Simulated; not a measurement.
Species: I9+. Configuration: [Ar] 3d9 4s2 4p6 4d9 (not the ground configuration). Method: scalar-relativistic Kohn-Sham, PBEsol, spin-polarised, spherical densities, finite nucleus; open shells are filled with parallel spins first (spin-orbit coupling, left out, can overturn this in heavy ions); Fermi nuclear charge, rms radius 4.75 fm; computed with a radial shooting solver on a logarithmic mesh with Libxc functionals.

X-ray form factor f0, the Fourier transform of the density (f0(0) = 44):

| sin(theta)/lambda (1/angstrom) | f0 (electrons) |
|---|---|
| 0.05 | 43.739 |
| 0.1 | 42.973 |
| 0.15 | 41.752 |
| 0.2 | 40.152 |
| 0.25 | 38.266 |
| 0.3 | 36.194 |
| 0.4 | 31.877 |
| 0.5 | 27.833 |
| 0.6 | 24.422 |
| 0.8 | 19.684 |
| 1 | 16.852 |
| 1.25 | 14.295 |
| 1.5 | 11.993 |
| 2 | 8.247 |

Cost: the calculation behind this took 0.25 s of wall time on one thread (processor not recorded).
